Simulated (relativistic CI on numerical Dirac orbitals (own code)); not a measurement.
Slater and spin-orbit integrals, Md XXXV

These numbers are calculated, not measured: Dirac-Coulomb-Breit CI, orbitals from a KLI potential per configuration, a model potential for QED, unscaled Slater integrals (own radial code, finite nucleus).

Slater integrals F^k, G^k are unscaled and averaged over j, outside the closed core [Kr] 4d10; ζ comes from projecting the Hamiltonian with its Breit term on Σ l·s of the shell.

- 4f14 5s2 5p5: ζ(5p) = 687720 cm⁻¹; <r>(5p) = 0.5689, <r^2>(5p) = 0.3626 (bohr units).
- 4f14 5s2 5p4 5d: F^2(5p,5p) = 183400, ζ(5p) = 688910, F^2(5p,5d) = 173720, G^1(5p,5d) = 215140, G^3(5p,5d) = 137800, ζ(5d) = 72255 cm⁻¹; <r>(5p) = 0.5686, <r^2>(5p) = 0.3623, <r>(5d) = 0.6144, <r^2>(5d) = 0.4245 (bohr units).
- 4f14 5s 5p5 5d: G^1(5s,5p) = 232930, ζ(5p) = 686950, G^2(5s,5d) = 159620, F^2(5p,5d) = 173770, G^1(5p,5d) = 215210, G^3(5p,5d) = 137840, ζ(5d) = 72198 cm⁻¹; <r>(5s) = 0.5226, <r^2>(5s) = 0.3047, <r>(5p) = 0.5684, <r^2>(5p) = 0.3621, <r>(5d) = 0.6142, <r^2>(5d) = 0.4242 (bohr units).

Averages of the first 10 configurations, taken without configuration mixing, which lowers the lowest level and can move excited configurations by several eV; other configurations of the list can lie among them:

```csv
Configuration,Parity,States,Average energy above the lowest level (eV)
4f14 5s2 5p5,odd,6,43.4
4f14 5s 5p6,even,2,224.9
4f14 5s2 5p4 5d,even,150,232.8
4f14 5s 5p5 5d,odd,120,411.0
4f14 5s2 5p4 5f,odd,210,412.1
4f14 5s2 5p4 5g,even,270,570.3
4f14 5s 5p5 5f,even,168,590.9
4f13 5s2 5p6,odd,14,437.9
4f14 5p6 5d,even,10,597.5
4f14 5s2 5p4 6s,even,30,457.5
```

Cost: the calculation behind this took 1.8 s of wall time on one thread of Arm Neoverse N1. The host was shared with other jobs, which can slow a run.
